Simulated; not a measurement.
Reaction (redistribution): `CO[SiH]1C=N1` + `N[Si]Br` → `N[SiH]1C=N1` + `CO[Si]Br`

Computed with an electronic-structure code on PBE0-D4/def2-TZVP structures; ΔE is electronic, products minus reactants. CCSD(T)/CBS adds triple-zeta CCSD(T) − MP2 to the extrapolated MP2 energy (def2 sets, frozen cores). DFT in def2-TZVPP. B3LYP here is the variant with VWN-RPA as its local correlation; programs differ in this. For Br outer-core shells are correlated without core-valence functions, which leaves a few kJ/mol of doubt a bond. Scalar relativity is left out up to krypton. One conformer a species, not always the lowest.

`CO[SiH]1C=N1`:

Z-matrix (Å, degrees):
```
C
O 1 1.412
H 1 1.096 2 112.0
H 1 1.091 2 108.6 3 119.9
H 1 1.093 2 110.0 3 -121.0
Si 2 1.624 1 125.1 3 21.9
N 6 1.767 2 120.7 1 118.7
C 6 1.756 2 122.0 1 169.5
H 6 1.474 2 110.6 1 -26.5
H 8 1.092 6 163.2 2 71.2
```

`N[Si]Br`:

```xyz
5

N    -0.605    0.153   -0.278
Si    1.054    0.286   -0.623
Br    1.859   -0.681    1.278
H    -1.011   -0.252    0.552
H    -1.298    0.494   -0.929
```

`N[SiH]1C=N1`:

```xyz
8

N     1.250   -0.792    0.026
Si    0.076    0.392    0.324
C    -1.384    0.609   -0.639
N    -1.648    0.017    0.478
H     1.086   -1.593   -0.560
H     2.047   -0.904    0.629
H     0.658    1.433    1.188
H    -2.085    0.837   -1.447
```

`CO[Si]Br`:

```xyz
7

C     0.718    0.487   -0.060
O    -0.606    0.530   -0.551
Si   -1.958   -0.358   -0.455
Br   -1.340   -2.118    0.886
H     1.406    0.481   -0.908
H     0.900    1.381    0.537
H     0.881   -0.403    0.551
```

Question: Is it downhill or uphill in electronic energy at CCSD(T)/CBS, and by how much? (An estimate is asked.)

Answer: Computed: Downhill: ΔE = -3.2 kJ/mol.

Question: What do these levels give: PBE-D4, PBE0-D4, PBE, PBE0, B3LYP, SCS-MP2/def2-QZVPP? (Estimate.)

Answer: the program gave: PBE-D4 -4.7, PBE0-D4 -3.0, PBE -3.7, PBE0 -2.1, B3LYP -3.6, SCS-MP2/def2-QZVPP -3.1 kJ/mol.

Largest T1 diagnostic among the species: 0.013.

Wall-clock times of runs on species here (5 to 10 atoms): PBE-D4/def2-TZVPP single point (4 runs), 1.1 to 3.3 s each; PBE0-D4/def2-TZVPP single point (4 runs), 1.3 to 4.1 s each; MP2/def2-QZVPP single point (4 runs), 6 to 25 s each; PBE0-D4/def2-TZVP relaxation (4 runs), 11 to 38 s each; CCSD(T)/def2-TZVPP single point (4 runs), 14 s to 2 min each; PBE0-D4/def2-TZVP vibrational analysis (3 runs), 29 s to 2.3 min each. They ran on 2 to 4 threads of Arm Neoverse V1 (where recorded). Some hosts were shared with other jobs. The program was a development build.
